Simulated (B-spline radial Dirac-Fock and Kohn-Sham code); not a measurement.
These are calculated numbers from a B-spline atomic structure program; the model is multi-electron Dirac-Fock with separately optimised hole states, Breit and Lamb-shift corrections added in first order. Free atoms and ions in their tabulated ground configurations, energies from the vacuum level.

**Question.** Order these levels by binding energy, lowest first.
A. No⁶⁺ 3p3/2
B. U⁷⁺ 3s
C. W⁵⁺ 2p1/2
D. Db³⁺ 3d5/2
E. Sg⁴⁺ 3p3/2
F. Ir²⁺ 2p3/2

**Answer.** D (5188.5 eV), B (5662.3 eV), A (5816.4 eV), E (6409.4 eV), F (11245.4 eV), C (11615.1 eV).
